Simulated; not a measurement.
The gradient vanishes at this geometry of H4S2Si2 (drawn as [SiH2]1[SiH2]SS1) (point group C2v).

```xyz
8

Si     1.1959    -0.0997    -0.0128
Si    -1.1153    -0.4373     0.0713
S     -1.3415     1.7147    -0.1652
S      0.7805     2.0247    -0.2425
H      1.9377    -0.6664    -1.1833
H      1.9859    -0.3967     1.2238
H     -1.7457    -1.2044    -1.0492
H     -1.6975    -0.9348     1.3578
```
Charge 0, spin multiplicity 1.

Problem. Is this stationary point a minimum or a saddle point for PBE/def2-TZVP, restricted? Give the evidence from the Hessian.

Solution. First-order saddle, 67i cm⁻¹. Vibrational wavenumbers (cm⁻¹): 67i, 238, 326, 430, 461, 463, 497, 516, 584, 591, 667, 756, 911, 921, 2141, 2146, 2150, 2157. The lowest imaginary mode moves mainly H8, H5, H6, H7, S4. Stepping along it and relaxing lowers the energy by 0.049 eV: the bonds are kept (that point against this one: another conformation, Si–S–S–Si torsions 31° against 0°), and the point group is then C2 (minimum).
